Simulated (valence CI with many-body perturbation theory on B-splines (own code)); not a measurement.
# Which ion has this spectrum?

A relativistic CI+MBPT calculation for an atom or ion with 42 electrons gives these levels (eV):

```tsv
J	Parity	E	g
4	even	0.000	1.22
2	even	4.354	1.23
0	even	15.537	
3	even	70.170	1.31
4	even	70.599	1.19
1	even	72.960	1.22
5	even	75.401	1.13
6	even	75.775	1.10
2	even	79.149	1.01
3	even	80.176	1.07
0	even	84.388	
1	even	87.825	1.28
4	even	88.288	1.05
2	even	88.781	1.12
```

The energies are calculated, and their last digits are not significant.

Problem. Which is it?
A. Bk55+
B. Fm58+
C. Cm54+
D. Cf56+

Solution. A. Bk55+, ground level (4d3/2^4 4d5/2^2) J=4.

Cost: the calculation behind this took 19 min (wall time) on one thread of Intel Xeon at 2.3 GHz. The host was shared with other jobs, which can slow a run.
